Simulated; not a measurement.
Reaction (ligand exchange at the Si–O bond): `[OH][Al]([Cl])[O][SiH3]` + `C=C[Si](N)(O)Cl` → `C=C[Si](N)(Cl)O[SiH3]` + `[OH][Al]([OH])[Cl]`

Computed with an electronic-structure code on PBE0-D4/def2-TZVP structures; ΔE is electronic, products minus reactants. CBS: MP2 limit from def2 TZ/QZ plus the TZ coupled-cluster correction, frozen cores. This one scheme is used for every species. DFT in def2-TZVPP. B3LYP here is the variant with VWN-RPA as its local correlation; programs differ in this. Each species was taken in one conformer, which may not be the lowest.

`[OH][Al]([Cl])[O][SiH3]`:

Z-matrix (Å, degrees):
```
Si
O 1 1.629
H 1 1.486 2 109.9
H 1 1.486 2 110.5 3 120.5
H 1 1.486 2 109.3 3 -119.6
Al 2 1.671 1 162.1 3 -80.9
Cl 6 2.076 2 120.2 1 1.6
O 6 1.680 2 122.2 1 -178.4
H 8 0.956 6 122.8 2 0.1
```

`C=C[Si](N)(O)Cl`:

Z-matrix (Å, degrees):
```
Si
C 1 1.848
O 1 1.638 2 114.5
N 1 1.704 2 108.9 3 122.1
Cl 1 2.060 2 107.3 3 -113.6
C 2 1.331 1 123.0 3 -103.3
H 2 1.088 1 118.4 3 76.1
H 3 0.959 1 115.8 2 58.0
H 4 1.008 1 118.4 2 -168.1
H 4 1.008 1 119.4 2 52.0
H 6 1.086 2 121.5 1 -0.4
H 6 1.087 2 122.2 1 179.5
```

`C=C[Si](N)(Cl)O[SiH3]`:

Z-matrix (Å, degrees):
```
Si
C 1 1.841
Cl 1 2.063 2 111.6
N 1 1.695 2 110.9 3 -116.2
O 1 1.630 2 107.0 3 116.7
C 2 1.330 1 123.0 3 -118.6
H 2 1.088 1 118.2 3 62.0
H 4 1.006 1 121.5 2 -52.5
H 4 1.006 1 121.7 2 152.1
Si 5 1.639 1 142.3 2 -156.9
H 6 1.086 2 121.4 1 0.7
H 6 1.086 2 122.1 1 -179.4
H 10 1.487 5 110.5 1 -45.1
H 10 1.484 5 107.6 1 -164.5
H 10 1.484 5 110.4 1 75.9
```

`[OH][Al]([OH])[Cl]`:

```xyz
6

O     0.902    1.363    0.120
Al    0.034   -0.072    0.025
O    -1.535   -0.014   -0.572
Cl    0.886   -1.885    0.631
H     1.798    1.401    0.450
H    -2.083   -0.793   -0.653
```

(1) Is it downhill or uphill in electronic energy at CCSD(T)/CBS, and by how much? (Best estimate.)

(2) What do these levels give: r2SCAN-D4, PBE0-D4, ωB97X-V, ωB97M-V, PBE, r2SCAN, B3LYP, SCS-MP2/def2-TZVPP, CCSD(T)/def2-TZVPP, HF/def2-QZVPP, SCS-MP2/def2-QZVPP, HF/CBS(def2)? (Best estimate.)

Largest T1 diagnostic among the species: 0.011.

Results:

(1) Computed: Nearly level: ΔE = -0.6 kJ/mol.

(2) Computed: r2SCAN-D4 -0.1, PBE0-D4 -1.2, ωB97X-V -0.8, ωB97M-V -1.1, PBE 1.6, r2SCAN 1.1, B3LYP 2.6, SCS-MP2/def2-TZVPP 0.6, CCSD(T)/def2-TZVPP 0.7, HF/def2-QZVPP 4.5, SCS-MP2/def2-QZVPP -0.1, HF/CBS(def2) 4.5 kJ/mol.

In def2-TZVPP, CCSD(T) changes the Hartree–Fock value by −3.8 kJ/mol (the triples alone add −0.6 kJ/mol) and MP2 changes it by −5.0 kJ/mol. The D4 term adds −5.2 kJ/mol with B3LYP and −3.2 kJ/mol with PBE0; it sums over pairs of atoms, weighted by their polarisabilities, and B3LYP, whose exchange is more repulsive, gets the larger term.

Wall times of runs on species here (6 to 15 atoms): PBE0-D4/def2-TZVPP single point (4 runs), 2.6 to 6 s each on 2 to 4 threads, plus one NVIDIA H100 GPU for 2 of the runs; B97M-V/def2-TZVPP single point (2 runs), 5.5 to 7 s each on 2 to 4 threads; CCSD(T)/def2-QZVPP single point, 8.5 s on one NVIDIA H100 GPU, with 2 threads; wB97M-V/def2-TZVPP single point (4 runs), 5 to 15 s each on 2 to 4 threads, plus one NVIDIA H100 GPU for 2 of the runs; MP2/def2-QZVPP single point (3 runs), 4.1 to 28 s each on 2 to 4 threads, plus one NVIDIA H100 GPU for 2 of the runs; PBE0-D4/def2-TZVP vibrational analysis (2 runs), 94 s to 1.9 min each on 2 to 4 threads. They ran on AMD EPYC 7R13 or Arm Neoverse V1 (where recorded). Some hosts and some GPUs were shared, and the program was a development build.
